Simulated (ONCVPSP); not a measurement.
# Plane-wave convergence, ONCV potential for Pt

* Element: Pt (Z = 78)
* Generator: ONCVPSP 4.0.1
* Type: optimised norm-conserving Vanderbilt (ONCV)
* Functional: PBEsol
* Relativity: fully relativistic
* Frozen core: [Kr] 4d10 4f14
* Valence charge: 18
* Reference configuration: 5s2 5p6 5d9 (charge +1)
* Partial waves: 5s: rc 1.35 bohr, ncon 4, nbas 8, qcut 8.9 1/bohr, 2 projectors, debl 3.4 Ha; 5p: rc 1.60 bohr, ncon 4, nbas 8, qcut 11 1/bohr, 2 projectors, debl 3.6 Ha; 5d: rc 1.65 bohr, ncon 5, nbas 9, qcut 5.6 1/bohr, 2 projectors, debl 2.7 Ha
* Local potential: polynomial inside 1.05 bohr (lpopt 5, dvloc0 0 Ha)
* Core correction: Teter function, fcfact 5.75, rcfact 1.5

Open shells are filled in proportion to 2j + 1.

In the s channel the program set the typed energies aside and used -4.037, 0.250 Ha.

Task: For each optimised wave give the share of its norm inside rc, the residual kinetic energy above qcut (Ha) and the cutoffs (Ha) for errors of 10, 1, 0.1 and 0.01 mHa per electron.

Result:

```
               wave  norm inside rc  residual KE  10 mHa  1 mHa  0.1 mHa  0.01 mHa
                 5s           0.896      1.3e-05    25.4   31.2     35.6      43.5
      s projector 2           0.028      6.2e-06    19.9   27.8     33.6      38.8
           5p j=3/2           0.882      2.3e-08    24.3   33.2     40.3      46.0
p projector 2 j=3/2           0.065      9.7e-09    19.2   31.6     39.9      46.4
           5p j=1/2           0.932      2.1e-08    19.1   32.0     39.5      45.6
p projector 2 j=1/2           0.081      1.4e-08    12.2   31.2     40.2      46.9
           5d j=5/2           0.567      3.5e-03    13.8   20.2     79.5     102.2
d projector 2 j=5/2           0.080      4.7e-03    14.2   18.5     32.8      60.3
           5d j=3/2           0.606      5.6e-03    14.6   28.8     90.7     107.2
d projector 2 j=3/2           0.081      6.7e-03    14.9   19.4     35.4      79.1
```

The occupied waves need 33 Ha and 91 Ha for 1 and 0.1 mHa. Note: no bound ghost flagged; GHOST(+) flagged for s at 128.6 eV, p3/2 at 359.9 eV.

Timing: the ONCVPSP run behind this took 11 s on one thread (processor not recorded).
